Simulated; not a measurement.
# Worked example: C3H3FO3 + CH4 → C3H4O3 + CH3F

Species: C3H3FO3 `O=C1OCC(F)O1`, singlet; CH4 (methane) `C`, singlet; C3H4O3 (ethylene carbonate) `O=C1OCCO1`, singlet; CH3F `CF`, singlet. The partners trade F for H; both sit on C, so the bond types are kept.

Shapes, held fixed at every level: PBE0-D4/def2-TZVP. Programs: an electronic-structure code. The zero-point and thermal change to 298 K, harmonic and unscaled (PBE0-D4/def2-TZVP), is +4.8 kJ/mol.

At CCSD(T)/CBS estimate; 1 Eh = 2625.50 kJ/mol:

| species | energy (Eh) |
| --- | --- |
| C3H3FO3 | -441.271362 |
| CH4 | -40.462061 |
| C3H4O3 | -342.078914 |
| CH3F | -139.634611 |

Q: Work out ΔH(298 K) of the reaction at this level.

A: 
1. Products less reactants: (-342.078914) + (-139.634611) − [(-441.271362) + (-40.462061)] = 0.019898 Eh = +52.2 kJ/mol.
2. With the thermal change: +52.2 + (+4.8) = +57.0 kJ/mol.

Other levels give +51.8 (HF/def2-TZVPP) to +68.0 kJ/mol (MP2/def2-SVP). No measured value is set beside it here. The CBS estimate extrapolates MP2 from def2-TZVPP and def2-QZVPP and adds CCSD(T) − MP2 in the triple-zeta set, cores frozen.

Run times: 20 of the runs behind this (inputs of 5 to 10 atoms) took 0.2 s to 5.6 min of wall time each (median 5.8 s), on 2 to 4 threads of Arm Neoverse V1 (where recorded). Some hosts were shared with other jobs. The program was a development build.
